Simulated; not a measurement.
The numbers below are computed, except where a source is named.
Problem. Level of theory: non-relativistic Kohn-Sham, LDA (Slater exchange, VWN5 correlation), spin-polarised, spherical densities, point nucleus; open shells are filled with parallel spins first (spin-orbit coupling, left out, can overturn this in heavy ions) (a radial shooting solver on a logarithmic mesh with Libxc functionals). Response by self-consistent Sternheimer equations with the Hartree and adiabatic LDA kernel. For heavy and open-shell atoms this level of theory can miss by tens of per cent. Rank Pm+, He, Bi+, Fr, Zr+, Rh+, At, Sc3+, Zn (NIST ground configurations) by static dipole polarisability, largest first.

Solution. Fr 477.8, Pm+ 101.0, Zr+ 56.87, At 41.64, Zn 38.51, Bi+ 30.64, Rh+ 13.41, Sc3+ 2.170, He 1.658 bohr^3.

Timing: 9 timed runs behind this took 0.12 to 3.1 s of wall time each (median 1.4 s), on one thread (processor not recorded).
